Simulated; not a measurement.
Consider the ligand exchange at a B–C bond: `CBC=S` + `NBN` → `CBNBN` + `C=S`.

Gas-phase electronic energies from the program, PBE0-D4/def2-TZVP geometries. CCSD(T)/CBS is the MP2 limit (def2-TZVPP, def2-QZVPP) plus CCSD(T) − MP2 in def2-TZVPP, frozen cores. This one scheme is used for every species. Functionals use def2-TZVPP. B3LYP here is the variant with VWN-RPA as its local correlation; programs differ in this. Each species was taken in one conformer, which may not be the lowest.

`CBC=S`:

```xyz
9

C     1.071    0.263    0.521
B     0.020   -0.328   -0.480
C    -1.451    0.101   -0.491
S    -2.008   -1.064    0.489
H     0.637    0.827    1.349
H     1.716    0.946   -0.048
H     1.731   -0.510    0.922
H     0.354   -1.113   -1.325
H    -2.070    0.878   -0.935
```

`NBN`:

Z-matrix (Å, degrees):
```
N
B 1 1.409
H 1 1.002 2 121.9
H 1 1.005 2 124.5 3 -180.0
N 2 1.409 1 122.9 3 180.0
H 2 1.200 1 118.5 3 -0.0
H 5 1.003 2 121.9 1 -180.0
H 5 1.005 2 124.5 1 -0.0
```

`CBNBN`:

Z-matrix (Å, degrees):
```
C
B 1 1.566
H 1 1.096 2 110.3
H 1 1.096 2 110.2 3 -115.8
H 1 1.094 2 114.4 3 122.2
N 2 1.407 1 122.7 3 -122.9
H 2 1.205 1 119.4 3 57.2
B 6 1.446 2 129.0 1 -179.9
H 6 1.010 2 116.3 1 0.0
N 8 1.394 6 122.4 2 -0.2
H 8 1.199 6 118.8 2 179.8
H 10 1.003 8 122.1 6 -179.9
H 10 1.006 8 123.4 6 -0.1
```

`C=S`:

```xyz
4

C     0.108   -0.016   -0.003
S    -1.473    0.222    0.034
H     0.548   -1.011    0.078
H     0.817    0.805   -0.110
```

| level | ΔE (eV) |
| --- | --- |
| r2SCANh-D4 | -0.95 |
| ωB97X-V | -1.07 |
| B3LYP | -1.05 |
| r2SCANh | -0.95 |
| r2SCAN0 | -0.99 |
| HF/def2-SVP | -1.33 |
| SCS-MP2/def2-TZVPP | -1.12 |
| SCS-MP2/def2-QZVPP | -1.10 |

(1) What does CCSD(T)/CBS give? (Estimate.)

Largest T1 diagnostic among the species: 0.019.

Results:

(1) The calculation gave: -1.07 eV. The listed levels differ from it by 0.12, 0.00, 0.02, 0.12, 0.08, -0.26, -0.05, -0.03 eV.

From r2SCAN to r2SCAN0 (25 % exact exchange), in def2-TZVPP and without D4, ΔE moves by −0.07 eV. Leaving LDA and LC-ωPBE aside and taking each functional with its dispersion term where it has one, the values, not all of them listed here, spread over 0.25 eV, from BHLYP-D4 to PBE-D4. At CCSD(T), def2-SVP lies −0.16 eV from the extrapolated value and def2-TZVPP −0.03 eV.

CCSD(T)/CBS has its own doubt, a few kJ/mol and more with outer-core shells, so smaller differences from it don't rank the levels.

Wall times of runs on species here (4 to 13 atoms): LC-wPBE/def2-TZVPP single point (3 runs), 0.75 to 2.6 s each; BHLYP-D4/def2-TZVPP single point (4 runs), 0.6 to 2.7 s each; PBE0-D4/def2-TZVPP single point (4 runs), 0.6 to 2.6 s each; PBE0-D4/def2-TZVP relaxation (4 runs), 3.9 to 28 s each; MP2/def2-QZVPP single point (3 runs), 16 to 23 s each; PBE0-D4/def2-TZVP vibrational analysis (4 runs), 12 to 98 s each. They ran on 2 to 4 threads of Arm Neoverse V1 or Arm Neoverse V2 (where recorded). Some hosts were shared, and the program was a development build.
